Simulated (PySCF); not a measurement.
Someone meant to run PySCF with B3LYP/def2-SVP on HfO₂, charge -1, doublet, at a GFN2-xTB geometry (such geometries of metal compounds can be far from the true shape) (the multiplicity is a formal guess) (core potentials on Hf).

Here is a job for PySCF.
```python
from pyscf import gto, scf, dft

mol = gto.Mole()
mol.atom = '''
    Hf    0.079304   -0.000913    0.093590
    O     0.875300    0.281972   -1.462537
    O    -1.589040   -0.273759    0.620225
'''
mol.basis = 'def2-svp'
mol.ecp = {'Hf': 'def2-svp'}
mol.charge = -1
mol.spin = 1
mol.verbose = 4
mol.build()

mf = dft.UKS(mol)
mf.xc = 'b3lypx'
mf.kernel()
mf.analyze()
```

It wrote (shortened):

```
[INPUT] Mole.unit = angstrom
[INPUT] Symbol           X                Y                Z      unit          X                Y                Z       unit  Magmom
[INPUT]  1 Hf     0.079304000000  -0.000913000000   0.093590000000 AA    0.149862840583  -0.001725319952   0.176859467998 Bohr   0.0
[INPUT]  2 O      0.875300000000   0.281972000000  -1.462537000000 AA    1.654077276832   0.532849854796  -2.763794377043 Bohr   0.0
[INPUT]  3 O     -1.589040000000  -0.273759000000   0.620225000000 AA   -3.002850400979  -0.517329534135   1.172055385608 Bohr   0.0

nuclear repulsion = 67.7255812991838
number of shells = 24
number of NR pGTOs = 105
number of NR cGTOs = 60
basis = def2-svp
ecp = {'Hf': 'def2-svp'}

******** <class 'pyscf.dft.uks.UKS'> ********
method = UKS
initial guess = minao
damping factor = 0
level_shift factor = 0
DIIS = <class 'pyscf.scf.diis.CDIIS'>
diis_start_cycle = 1
diis_space = 8
diis_damp = 0
SCF conv_tol = 1e-09
SCF conv_tol_grad = None
SCF max_cycles = 50
direct_scf = True
direct_scf_tol = 1e-13
number electrons alpha = 15  beta = 14
XC library pyscf.dft.libxc version 7.1.2
    S. Lehtola, C. Steigemann, M. J. T. Oliveira, and M. A. L. Marques,  SoftwareX 7, 1–5 (2018)
XC functionals = b3lypx
Traceback (most recent call last):
  File "input.py", line 18, in <module>
  File "<string>", line 2, in kernel
  File "site-packages/pyscf/scf/hf.py", line 2089, in scf
  File "site-packages/pyscf/dft/uks.py", line 184, in dump_flags
  File "site-packages/pyscf/dft/rks.py", line 367, in dump_flags
  File "site-packages/pyscf/dft/libxc.py", line 301, in xc_reference
  File "site-packages/pyscf/dft/libxc.py", line 1435, in _get_xc
  File "site-packages/pyscf/dft/libxc.py", line 1426, in _get_system_xc
  File "site-packages/pyscf/dft/libxc.py", line 1279, in __init__
  File "site-packages/pyscf/dft/libxc.py", line 686, in parse_xc
  File "site-packages/pyscf/dft/libxc.py", line 637, in parse_token
KeyError: "LibXCFunctional: name 'B3LYPX' not found."
```

Problem. Why isn't this the intended calculation, and what should change?

Solution. The functional is misspelt as b3lypx. The program stops before any SCF cycle: `KeyError: "LibXCFunctional: name 'B3LYPX' not found."`. Mend: type b3lyp.
```diff
 mf = dft.UKS(mol)
-mf.xc = 'b3lypx'
+mf.xc = 'b3lyp'
 mf.kernel()
```
The mended run converges to -198.41527 Eh.
